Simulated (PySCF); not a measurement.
Compound: C₆H₁₁N (charge +1 and doublet state).
Cartesian coordinates in Å at the GFN2-xTB level; atoms count from 1:
```
atom  x, y, z in Å
C1    -1.2493    1.1688    0.4218
C2    -1.1083   -0.1134   -0.2816
C3    -2.3438   -0.9086   -0.5097
C4     0.1084   -0.5755   -0.6594
C5     1.3306    0.1070   -0.3136
C6     2.5975   -0.4432   -0.8903
N7     1.3164    1.1132    0.4563
H8    -1.9667    1.1421    1.2391
H9    -0.2064    1.4149    0.8160
H10   -1.4871    1.9892   -0.2567
H11   -2.8084   -1.1577    0.4445
H12   -2.1367   -1.8264   -1.0510
H13   -3.0670   -0.3124   -1.0658
H14    0.2019   -1.4952   -1.2142
H15    2.5151   -0.4768   -1.9759
H16    3.4626    0.1511   -0.6092
H17    2.7282   -1.4640   -0.5310
H18    2.1041    1.6931    0.7044
```

The hyperfine couplings belong to this conformer and change with its torsions.

The species is `[H]/N=C(\C)[CH+][C](C)C` [radical] (charge +1).

Theory: UKS B3LYP, pcH-1 on C H N, non-relativistic, mean-field spin-orbit, GIAO in PySCF. Geometry: GFN2-xTB, one conformer, isolated ion. The geometry wasn't refined by DFT: couplings that depend on bond lengths, twists or pyramidal angles can differ widely from those at the functional's own minimum, by a factor of two or more for some ions and for spin on atoms past the first row. Stability of the SCF solution: not tested.

**Question.** Predict the first-order ENDOR lines of C1, C6, C5, C3, C2, C4, N7, H18, H8/H9/H10 and H14 under fast tumbling at B = 347.1 mT (X band).

**Answer.** ν± = |νn ± a/2|, one line for each electron-spin manifold; νn = |g_N| × 7.62259 MHz/T × B.

| nuclei | isotope | g_N | νn (MHz) | a_iso (MHz) | lower line (MHz) | upper line (MHz) |
| --- | --- | --- | --- | --- | --- | --- |
| C1 | 13C | 1.4048 | 3.72 | 50.70 | 21.63 | 29.07 |
| C6 | 13C | 1.4048 | 3.72 | 42.85 | 17.71 | 25.14 |
| C5 | 13C | 1.4048 | 3.72 | -22.89 | 7.73 | 15.16 |
| C3 | 13C | 1.4048 | 3.72 | 19.70 | 6.13 | 13.57 |
| C2 | 13C | 1.4048 | 3.72 | -12.95 | 2.76 | 10.19 |
| C4 | 13C | 1.4048 | 3.72 | 11.56 | 2.06 | 9.50 |
| N7 | 14N | 0.4038 | 1.07 | 125.00 | 61.43 | 63.57 |
| H18 | 1H | 5.5857 | 14.78 | 58.40 | 14.42 | 43.98 |
| H8/H9/H10 | 1H | 5.5857 | 14.78 | 39.15 | 4.80 | 34.36 |
| H14 | 1H | 5.5857 | 14.78 | -7.75 | 10.90 | 18.66 |

The rows for 13C, of low natural abundance, apply to labelled samples.

**Question.** Which pairs are centred on the nuclear Larmor frequency, and which on half the coupling?

**Answer.** Centred on νn, since |a| < 2νn: H14. Centred on |a|/2 and split by 2νn: C1, C6, C5, C3, C2, C4, N7, H18 and H8/H9/H10.

**Question.** At what field would the lower line of C3 fall to zero frequency?

**Answer.** Where νn = |a|/2, that is B = 9.85 MHz/(1.4048 × 7.62259 MHz/T) = 920 mT, as far as first order holds there.

Couplings of abundant isotopes left out: H15/H16/H17 (-1.4 MHz).

Nuclei that the bonding pattern makes equivalent are averaged, as if the motion that swaps them (rotation, inversion, ring flip) were fast. C1 and C3, with what hangs on them, aren't averaged: C2 is flat or nearly so (angle sum 360°), and its turn about the short C2–C4 bond (1.36 Å) is taken as slow. The three 1H nuclei of mean +39.2 MHz run from 1.4 to 106.6 MHz in the frozen geometry.

Largest spin populations (Mulliken): N7 (+0.60), C1 (+0.26), C4 (+0.14) and C5 (-0.07). The positive populations add up to 1.12 and the negative ones to -0.12, together 2S = 1.

Hardware: one thread, Arm Neoverse V2 (aarch64), shared host with 192 logical CPUs at a one-minute load of 21. Cost: 60 s of wall time (grids of density and orbitals included), 1.1 GiB resident at most.

The SMILES draws the unpaired electron on C2; the largest computed Mulliken spin population is on N7 (0.60 against -0.03).
